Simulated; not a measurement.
Pa+, configuration [Rn] 5f2 7s2. All-electron calculation, Dirac Kohn-Sham, revPBE, spin-unpolarised, spherical densities, finite nucleus; open shells fill j = l - 1/2 first; Fermi nuclear charge, rms radius 5.6995 fm. Program: a radial shooting solver on a logarithmic mesh with Libxc functionals.

Spin-orbit splittings of the eigenvalues, e(l+1/2) - e(l-1/2), with zeta = 2 splitting/(2l+1) and mean radii in bohr:

2p: occ. 6; splitting (eV) 3625; zeta (eV) 2417; <r> j=l-1/2 0.04661; <r> j=l+1/2 0.05670
3p: occ. 6; splitting (eV) 832.7; zeta (eV) 555.1; <r> j=l-1/2 0.1406; <r> j=l+1/2 0.1588
3d: occ. 10; splitting (eV) 170.0; zeta (eV) 67.99; <r> j=l-1/2 0.1370; <r> j=l+1/2 0.1424
4p: occ. 6; splitting (eV) 215.8; zeta (eV) 143.9; <r> j=l-1/2 0.3242; <r> j=l+1/2 0.3605
4d: occ. 10; splitting (eV) 39.83; zeta (eV) 15.93; <r> j=l-1/2 0.3579; <r> j=l+1/2 0.3688
4f: occ. 14; splitting (eV) 10.27; zeta (eV) 2.933; <r> j=l-1/2 0.3597; <r> j=l+1/2 0.3651
5p: occ. 6; splitting (eV) 50.14; zeta (eV) 33.43; <r> j=l-1/2 0.7119; <r> j=l+1/2 0.7911
5d: occ. 10; splitting (eV) 7.393; zeta (eV) 2.957; <r> j=l-1/2 0.8918; <r> j=l+1/2 0.9203
5f: occ. 2; splitting (eV) 0.7161; zeta (eV) 0.2046; <r> j=l-1/2 1.539; <r> j=l+1/2 1.587
6p: occ. 6; splitting (eV) 8.229; zeta (eV) 5.486; <r> j=l-1/2 1.690; <r> j=l+1/2 1.919

Cost: the run behind this took 0.27 s of wall time on one thread (processor not recorded).
